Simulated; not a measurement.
Program: an electronic-structure code.

Input:

```yaml
crystal:
  periodic: [false, false, false]
  atoms:
    - { symbol: B, position_ang: [-0.001274, -0.225244, 0.384214] }
    - { symbol: C, position_ang: [0.073114, 0.272337, 1.89055] }
    - { symbol: H, position_ang: [-0.812438, -0.003677, 2.495232] }
    - { symbol: H, position_ang: [0.976483, -0.100022, 2.406878] }
    - { symbol: H, position_ang: [0.126134, 1.375184, 1.905753] }
    - { symbol: H, position_ang: [0.945829, -0.076892, -0.351436] }
    - { symbol: Cl, position_ang: [-1.612519, 0.157979, -0.500339] }
    - { symbol: O, position_ang: [-0.071422, -1.93388, 0.480854] }
    - { symbol: H, position_ang: [-0.319112, -2.215073, -0.430684] }
    - { symbol: H, position_ang: [-0.875997, -2.117113, 1.020678] }
basis:
  gaussian: { orbitals: "6-31G*" }
hamiltonian:
  xc: pbe
neb:
  order_check: false
  images: 5
  f_tol: 0.05
  max_iterations: 8
  initial_path: linear
  final_atoms:
    - { symbol: B, position_ang: [-0.29777314, -0.77374335, -1.34818873] }
    - { symbol: C, position_ang: [0.00704775, -0.22430074, 2.7859794] }
    - { symbol: H, position_ang: [-0.91980631, -0.82248668, 2.80904321] }
    - { symbol: H, position_ang: [0.19700258, 0.16374833, 3.79961288] }
    - { symbol: H, position_ang: [-0.1038684, 0.62535093, 2.09350472] }
    - { symbol: H, position_ang: [-0.16997688, -1.22387514, -2.45204816] }
    - { symbol: Cl, position_ang: [-0.50509321, 0.99139343, -1.15201938] }
    - { symbol: O, position_ang: [-0.26954812, -1.60875288, -0.28683279] }
    - { symbol: H, position_ang: [-0.36942049, -1.1408277, 0.57031101] }
```

Launched with:

```bash
$ dft run input.yaml --threads 1 --pin off --max-ram 2048MiB --backend cpu --events-out ev --progress --plain --runs-dir out
```

Problem. What does the program answer?

Solution. The program refused the input.

```
Error: invalid value for `neb.final_atoms`: lists 9 atoms but crystal.atoms has 10 — the final endpoint must contain the same atoms in the same order
```

Run time: the PBE/6-31G* path search behind this (10 atoms in its input) lasted 0.03 s of wall time on one thread of Intel Xeon 6975P-C (Granite Rapids). The host was shared with other jobs. The program was a development build.
